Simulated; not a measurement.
Isomers of Ir2C8O8 (singlet), relaxed with PBE-D4/def2-SVP; total energies from the program at PBE0-D4/def2-TZVP.

```json
{"isomer": "A", "description": "Ir2(CO)8 bridged (Ir2C8O8)", "energy (Eh)": "-1114.98675"}
{"isomer": "B", "description": "Ir2(CO)8 unbridged (Ir2C8O8)", "energy (Eh)": "-1114.99556"}
```

In the def2 sets Ir takes a core potential; there is no spin–orbit coupling. Single mean-field runs in def2-TZVP are fitted with def2-universal-jkfit.

Work out the relative energies (1 Eh = 2625.5 kJ/mol) and the Boltzmann populations at 500 K from electronic energies alone (R = 8.314 J/mol/K).

ΔE: A 23.1, B 0.0 kJ/mol. RT = 4.16 kJ/mol. Factors exp(−ΔE/RT): A 0.00388, B 1; sum 1.004. Populations: A 0.4 %, B 99.6 %. Zero-point energy, vibrational entropy and symmetry numbers are left out and can shift these; an error of 4 kJ/mol changes a ratio by a factor of 2.6. Over the other density-functional and correlated levels in def2 sets, the gap between B and A ranges from -8 to 42 kJ/mol.

Timing: of two timed runs behind this (PBE0-D4/def2-TZVP single point; inputs of 18 atoms), the shorter needed 3.7 s of wall time and the longer 3.8 s, on one NVIDIA H100 GPU, with 2 threads of AMD EPYC 7R13. The hosts and some GPUs were shared, so the times are rough. The program was a development build.
